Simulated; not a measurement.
Species: the neon ion Ne2+. Configuration: [He] 2s2 2p4.

Calculated with a radial shooting solver on a logarithmic mesh with Libxc functionals: scalar-relativistic Kohn-Sham, AM05, spin-polarised, spherical densities, point nucleus; open shells are filled with parallel spins first.

Energy parts (hartree):
total: -126.14344
kinetic: 126.04758
electron-nucleus: -292.70533
Hartree: 51.17533
exchange-correlation: -10.66103

Orbitals (lengths in bohr, moments of r in powers of bohr; r(90%) holds 90 % of the orbital's charge):
orbital	occ.	eigenvalue (hartree)	r(90%)	<r^4>
1s up	1	-32.24526	0.284	0.003000
1s down	1	-32.16696	0.283	0.002962
2s up	1	-2.92544	1.30	1.229
2s down	1	-2.75755	1.33	1.340
2p up	3	-2.08385	1.35	1.452
2p down	1	-1.90271	1.40	1.718

The highest occupied level is 2p down at -51.775 eV. Spin moment in Bohr magnetons: 2.

Cost: the calculation behind this took 0.13 s on one thread (processor not recorded).
